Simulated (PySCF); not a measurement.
Vertical excitations of a molecule C₄H₄N₂ from PySCF with TDDFT-CAM-B3LYP/def2-SVPD, as energy in eV (oscillator strength): 4.54 (0.006), 4.88 (0.000), 5.88 (0.044), 5.94 (0.000), 6.21 (0.006), 6.75 (0.050), 7.45 (0.000), 7.72 (0.435), 7.91 (0.478), 8.00 (0.019). Lowest triplet (TDA): 4.01 eV. Geometry: PBE0-D3(BJ)/def2-SVP. The values are those of a single conformer.

Question: Which structure fits?
(A) c1cnccn1
(B) N#CC1=NCC1
(C) C=C1C=NC=N1
(D) c1cncnc1

Answer: D, c1cncnc1
